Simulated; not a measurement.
The numbers below are computed, except where a source is named.
N I, 7 electrons, occupied as [He] 2s2 2p2 5f1 (not the ground configuration). Level of theory: scalar-relativistic Kohn-Sham, SCAN, spin-polarised, spherical densities, finite nucleus; open shells are filled with parallel spins first; meta-GGA in the generalised Kohn-Sham scheme; Fermi nuclear charge, rms radius 2.5582 fm (a radial shooting solver on a logarithmic mesh with Libxc functionals).

Unscreened Slater integrals over Kohn-Sham orbitals (cm^-1). They are taken over the spin-up orbitals.

F0(5f,5f): 6369.0
F2(5f,5f): 3378.8
F4(5f,5f): 2383.3
F6(5f,5f): 1852.7
F0(5f,2p): 8897.4
F2(5f,2p): 85.675
G2(5f,2p): 0.84112
G4(5f,2p): 0.53478
F0(5f,2s): 8897.4
G3(5f,2s): 0.33366
F0(5f,1s): 8897.4
G3(5f,1s): 3.5825e-05
F0(2p,2p): 161940
F2(2p,2p): 74330
F0(2p,2s): 161570
G1(2p,2s): 99263
F0(2p,1s): 229460
G1(2p,1s): 24815
F0(2s,2s): 162310
F0(2s,1s): 229160
G0(2s,1s): 17389
F0(1s,1s): 901440

Derived for the open shells (J is the average intra-shell exchange parameter used in DFT+U). 2p: J = F2/5 = 14870 cm^-1; in LS coupling 1D lies 6 F2/25 = 17840 cm^-1 above 3P. 5f: F4/F2 = 0.705, F6/F2 = 0.548, J = (286 F2 + 195 F4 + 250 F6)/6435 = 294.4 cm^-1.

Cost: the run behind this took 0.67 s of wall time on one thread (processor not recorded).
